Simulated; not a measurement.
Fm+, 99 electrons, occupied as [Rn] 5f12 7s1. All-electron calculation, scalar-relativistic Kohn-Sham, PBE, spin-polarised, spherical densities, point nucleus; open shells are filled with parallel spins first (spin-orbit coupling, left out, can overturn this in heavy ions). Program: a radial shooting solver on a logarithmic mesh with Libxc functionals.

Unscreened Slater integrals over Kohn-Sham orbitals (hartree). They are taken over the spin-up orbitals.

integral      value
F0(7s,7s)   0.26013
F0(7s,5f)   0.32976
G3(7s,5f)  0.017983
F0(7s,6p)   0.31907
G1(7s,6p)  0.034465
F0(7s,6s)   0.32697
G0(7s,6s)  0.011908
F0(5f,5f)   0.82510
F2(5f,5f)   0.40317
F4(5f,5f)   0.26168
F6(5f,5f)   0.19166
F0(5f,6p)   0.63949
F2(5f,6p)   0.27437
G2(5f,6p)   0.17787
G4(5f,6p)   0.13038
F0(5f,6s)   0.75635
G3(5f,6s)   0.23208
F0(6p,6p)   0.56181
F2(6p,6p)   0.30531
F0(6p,6s)   0.62297
G1(6p,6s)   0.37374
F0(6s,6s)   0.71958

Derived for the open shells (J is the average intra-shell exchange parameter used in DFT+U). 5f: F4/F2 = 0.649, F6/F2 = 0.475, J = (286 F2 + 195 F4 + 250 F6)/6435 = 0.03329 hartree.

Run time: the calculation behind this took 0.59 s of wall time on one thread (processor not recorded).
